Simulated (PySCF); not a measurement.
Vertical excitations of a molecule C₃H₈BFO from TDA-PBE/def2-SVPD in PySCF, as energy in eV (oscillator strength): 6.04 (0.001), 6.39 (0.017), 7.02 (0.086), 7.07 (0.014), 7.09 (0.000), 7.23 (0.034), 7.35 (0.001), 7.50 (0.001), 7.73 (0.053), 7.74 (0.010). Lowest triplet (TDA): 5.55 eV. Coordinates come from a PBE0-D3(BJ)/def2-SVP optimisation. The geometry has at least one imaginary mode, so it is a saddle point at that level. One conformer was computed; it need not be the lowest.

### Question
Which structure fits?
A. CCB(F)OC
B. CCB(F)CO
C. COB(C)CF
D. CB(F)CCO

### Answer
C, COB(C)CF
